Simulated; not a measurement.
C2H7AlBClO, SMILES `[CH3][Al]([CH3])[O]BCl` at its PBE0-D4/def2-TZVP geometry, where that method's forces vanish. Total charge 0; spin multiplicity 1.

| atom | x (Å) | y (Å) | z (Å) |
| --- | --- | --- | --- |
| C1 | -1.941 | 0.229 | -0.402 |
| Al2 | -0.018 | 0.063 | -0.181 |
| C3 | 1.158 | -1.121 | -1.177 |
| O4 | 0.789 | 1.501 | 0.544 |
| B5 | 0.986 | 1.231 | 1.801 |
| Cl6 | 0.368 | -0.469 | 2.285 |
| H7 | -2.430 | -0.750 | -0.424 |
| H8 | -2.184 | 0.725 | -1.348 |
| H9 | -2.399 | 0.814 | 0.399 |
| H10 | 2.162 | -1.163 | -0.746 |
| H11 | 0.766 | -2.142 | -1.212 |
| H12 | 1.262 | -0.786 | -2.214 |
| H13 | 1.481 | 1.868 | 2.675 |

Q: For each bond, give half the difference of the two atoms' forces along it (eV/Å; positive pushes the atoms apart) under PBE-D4, r2SCAN-D4, B3LYP-D4, ωB97M-V in def2-TZVPP. (Best estimate.)

A: the program gave:
| bond | length (Å) | PBE-D4 | r2SCAN-D4 | B3LYP-D4 | ωB97M-V |
| --- | --- | --- | --- | --- | --- |
| C1–Al2 | 1.943 | -0.08 | -0.03 | 0.00 | -0.02 |
| C1–H7 | 1.094 | 0.12 | 0.00 | -0.04 | -0.04 |
| C1–H8 | 1.095 | 0.11 | 0.00 | -0.04 | -0.05 |
| C1–H9 | 1.093 | 0.11 | 0.00 | -0.04 | -0.04 |
| Al2–C3 | 1.943 | -0.09 | -0.03 | 0.00 | -0.03 |
| Al2–O4 | 1.802 | 0.23 | 0.01 | 0.05 | 0.08 |
| Al2–Cl6 | 2.552 | 0.11 | 0.03 | 0.17 | 0.10 |
| C3–H10 | 1.093 | 0.11 | 0.01 | -0.03 | -0.04 |
| C3–H11 | 1.094 | 0.12 | 0.00 | -0.03 | -0.04 |
| C3–H12 | 1.095 | 0.11 | 0.00 | -0.04 | -0.04 |
| O4–B5 | 1.300 | 0.49 | 0.18 | 0.08 | 0.15 |
| B5–Cl6 | 1.873 | 0.07 | 0.13 | 0.26 | 0.15 |
| B5–H13 | 1.189 | -0.08 | -0.13 | -0.24 | -0.26 |

B3LYP here is the variant with VWN-RPA as its local correlation; programs differ in this.

Wall-clock times of runs on this molecule (13 atoms): PBE0-D4/def2-TZVPP single point, 2.1 s; B3LYP-D4/def2-TZVPP single point, 2.5 s; r2SCAN-D4/def2-TZVPP single point, 2.6 s; PBE-D4/def2-TZVPP single point, 3 s; wB97M-V/def2-TZVPP single point, 3.3 s; PBE0-D4/def2-TZVP relaxation, 2.2 min. They ran on one NVIDIA H100 GPU, with 2 threads of AMD EPYC 7R13. The hosts and some GPUs were shared, and the program was a development build.
